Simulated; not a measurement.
Values are calculated unless marked as measured or tabulated.
Task: Ionisation of the rutherfordium ion Rf3+, [Rn] 5f14 7s1, to Rf4+, [Rn] 5f14, under several functionals. Dirac Kohn-Sham, spin-unpolarised, spherical densities, finite nucleus; a radial shooting solver on a logarithmic mesh with Libxc functionals. Known Delta-SCF values: RPBE 31.851 eV; Wu-Cohen GGA 31.803 eV; AM05 31.782 eV. What does exchange-only B88 give, and what is its highest occupied eigenvalue?

Result: 31.206 eV by Delta-SCF; the 7s1/2 eigenvalue is -27.219 eV. NIST: 31.87 eV (theoretical).

Beside tabulated values, note that spin-unpolarised runs miss the spin-polarisation part of the exchange energy of open shells.

Run times: 16 timed runs behind this took 0.25 to 0.28 s of wall time each (median 0.26 s), on one thread (processor not recorded).
